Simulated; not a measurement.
# Nudged elastic band run: C$_{2}$H$_{2}$SSi

input.yaml

```yaml
crystal:
  periodic: [false, false, false]
  atoms:
    - { symbol: C, position_ang: [0.206103, 0.196306, -0.776283] }
    - { symbol: C, position_ang: [0.450065, -1.077506, -0.419682] }
    - { symbol: S, position_ang: [0.095922, -0.457239, 1.25127] }
    - { symbol: Si, position_ang: [-1.20816, 1.120489, 0.134693] }
    - { symbol: H, position_ang: [0.809388, -2.055545, -0.765697] }
    - { symbol: H, position_ang: [-0.353328, 2.273485, 0.575699] }
basis:
  gaussian: { orbitals: STO-3G }
hamiltonian:
  xc: pbe
neb:
  order_check: false
  images: 5
  f_tol: 0.05
  max_iterations: 60
  final_atoms:
    - { symbol: C, position_ang: [0.01856298, 0.73586473, -0.32465881] }
    - { symbol: C, position_ang: [0.35146616, -0.564274, -0.18779967] }
    - { symbol: S, position_ang: [-0.60406674, -1.23750529, 1.23068862] }
    - { symbol: Si, position_ang: [-1.24504796, 0.84043445, 1.14138558] }
    - { symbol: H, position_ang: [1.05680136, -1.19560324, -0.770819] }
    - { symbol: H, position_ang: [0.4222742, 1.42107333, -1.08879673] }
  initial_path:
    images:
      - { positions_ang: [[0.206103, 0.196306, -0.776283], [0.450065, -1.077506, -0.419682], [0.095922, -0.457239, 1.25127], [-1.20816, 1.120489, 0.134693], [0.809388, -2.055545, -0.765697], [-0.353328, 2.273485, 0.575699]] }
      - { positions_ang: [[0.17470923, 0.25281806, -0.67507186], [0.43491177, -1.01709329, -0.40826416], [0.04567753, -0.51524973, 1.27353014], [-1.24248775, 1.1613186, 0.21267525], [0.84335598, -1.94671537, -0.77943615], [-0.25617677, 2.06491173, 0.37656679]] }
      - { positions_ang: [[0.14331547, 0.30933011, -0.57386073], [0.41975855, -0.95668058, -0.39684632], [-0.00456693, -0.57326045, 1.29579027], [-1.27681551, 1.2021482, 0.2906575], [0.87732396, -1.83788574, -0.7931753], [-0.15902554, 1.85633846, 0.17743457]] }
      - { positions_ang: [[0.1119217, 0.36584217, -0.47264959], [0.40460532, -0.89626787, -0.38542848], [-0.0548114, -0.63127118, 1.31805041], [-1.31114326, 1.24297781, 0.36863976], [0.91129193, -1.72905611, -0.80691445], [-0.0618743, 1.64776519, -0.02169764]] }
      - { positions_ang: [[0.08080213, 0.48918302, -0.42331933], [0.38689227, -0.78560325, -0.31955221], [-0.23789651, -0.83334921, 1.28892981], [-1.28911149, 1.10879669, 0.6262217], [0.95979508, -1.55123849, -0.79488264], [0.09950853, 1.57220124, -0.37739733]] }
      - { positions_ang: [[0.04968255, 0.61252388, -0.37398907], [0.36917922, -0.67493862, -0.25367594], [-0.42098163, -1.03542725, 1.25980921], [-1.26707972, 0.97461557, 0.88380364], [1.00829822, -1.37342086, -0.78285082], [0.26089136, 1.49663729, -0.73309703]] }
      - { positions_ang: [[0.01856298, 0.73586473, -0.32465881], [0.35146616, -0.564274, -0.18779967], [-0.60406674, -1.23750529, 1.23068862], [-1.24504796, 0.84043445, 1.14138558], [1.05680136, -1.19560324, -0.770819], [0.4222742, 1.42107333, -1.08879673]] }
```

Command:

```bash
$ dft run input.yaml --threads 1 --pin off --max-ram 2048MiB --backend cpu --events-out ev --progress --plain --runs-dir out
```

Output, in part (warnings, iteration lines, the closing report on the highest movable image, with atoms numbered from 0):

```
NEB end point (image 0): max|allowed force component| = 8.931e-3 eV/Å (the criterion of neb.relax_end_points is 1.000e-2)
NEB end point (image 6): max|allowed force component| = 5.732e-3 eV/Å (the criterion of neb.relax_end_points is 1.000e-2)
NEB iter   1: max|band force component| = 5.697e0 eV/Å  barrier→ = 3.4219 eV  barrier← = 5.6109 eV  Δτ_max = 0.1994 Å  (241 SCF iters)
NEB iter   2: max|band force component| = 3.358e0 eV/Å  barrier→ = 2.5687 eV  barrier← = 4.7578 eV  Δτ_max = 0.1857 Å  (163 SCF iters)
NEB iter   3: max|band force component| = 1.390e0 eV/Å  barrier→ = 2.1008 eV  barrier← = 4.2899 eV  Δτ_max = 0.1897 Å  (152 SCF iters)
NEB iter   4: max|band force component| = 8.930e-1 eV/Å  barrier→ = 1.6988 eV  barrier← = 3.8879 eV  Δτ_max = 0.1152 Å  (145 SCF iters)
NEB iter   5: max|band force component| = 7.440e-1 eV/Å  barrier→ = 1.4392 eV  barrier← = 3.6283 eV  Δτ_max = 0.0910 Å  (142 SCF iters)
NEB iter   6: max|band force component| = 2.299e0 eV/Å  barrier→ = 1.3637 eV  barrier← = 3.5528 eV  CI = image 4  Δτ_max = 0.1964 Å  (151 SCF iters)
NEB iter   7: max|band force component| = 1.378e0 eV/Å  barrier→ = 1.9562 eV  barrier← = 4.1453 eV  CI = image 4  Δτ_max = 0.0583 Å  (151 SCF iters)
NEB iter   8: max|band force component| = 8.340e-1 eV/Å  barrier→ = 1.8658 eV  barrier← = 4.0548 eV  CI = image 4  Δτ_max = 0.0995 Å  (139 SCF iters)
NEB iter   9: max|band force component| = 9.225e-1 eV/Å  barrier→ = 1.8124 eV  barrier← = 4.0015 eV  CI = image 4  Δτ_max = 0.0500 Å  (143 SCF iters)
NEB iter  10: max|band force component| = 5.374e-1 eV/Å  barrier→ = 1.8187 eV  barrier← = 4.0078 eV  CI = image 4  Δτ_max = 0.0437 Å  (147 SCF iters)
NEB iter  11: max|band force component| = 1.491e-1 eV/Å  barrier→ = 1.8285 eV  barrier← = 4.0175 eV  CI = image 4  Δτ_max = 0.0147 Å  (146 SCF iters)
NEB iter  12: max|band force component| = 4.926e-2 eV/Å  barrier→ = 1.8272 eV  barrier← = 4.0163 eV  CI = image 4  Δτ_max = 0.0000 Å  (269 SCF iters)
Total energy: -20564.52610751 eV, -755.7323953144 hartree
Atom 0 at    -0.294066     0.284444    -0.543524 Å, force    -0.039757    -0.010778     0.026870 eV/Å
Atom 1 at     0.192816    -1.016707    -0.560433 Å, force     0.017984    -0.002120     0.040918 eV/Å
Atom 2 at    -0.187574    -0.627807     1.286616 Å, force     0.046251    -0.035573    -0.053022 eV/Å
Atom 3 at    -1.276689     1.264916     0.665379 Å, force    -0.027177     0.041969    -0.037979 eV/Å
Atom 4 at     1.238687    -1.329113    -0.769359 Å, force    -0.016071    -0.003178    -0.002379 eV/Å
Atom 5 at     0.326816     1.424257    -0.078679 Å, force     0.018771     0.009681     0.025592 eV/Å
Dipole moment:     0.065433     0.260768     0.218983 e Å
```

The forces met the threshold. Neighbouring images differ by up to 2.2 eV, so the band resolves the path poorly. A vibrational analysis at the climbing image gives one clearly imaginary mode, 1256i cm⁻¹: a first-order saddle point. The orbitals stay closed-shell, which can raise the energy where a bond breaks towards radicals; this wasn't checked here. Limits of this set-up: minimal basis.

Final band (atoms are numbered from 1 in the order of the input):

```csv
image,path coordinate (Å),energy (eV),Si4–H6 (Å),C1–H6 (Å)
0,0.00,0.00,1.50,2.54
1,0.54,0.12,1.50,2.37
2,1.08,0.26,1.50,2.30
3,1.62,0.69,1.53,1.95
4,2.16,1.83,1.77,1.38
5,3.01,-0.35,2.40,1.10
6,3.86,-2.19,2.84,1.10
```

Run time: 81 s on 1 thread of Intel(R) Xeon(R) Platinum 8259CL CPU @ 2.50GHz (Skylake/Cascade Lake) (shared host), peak memory 0.1 GiB.
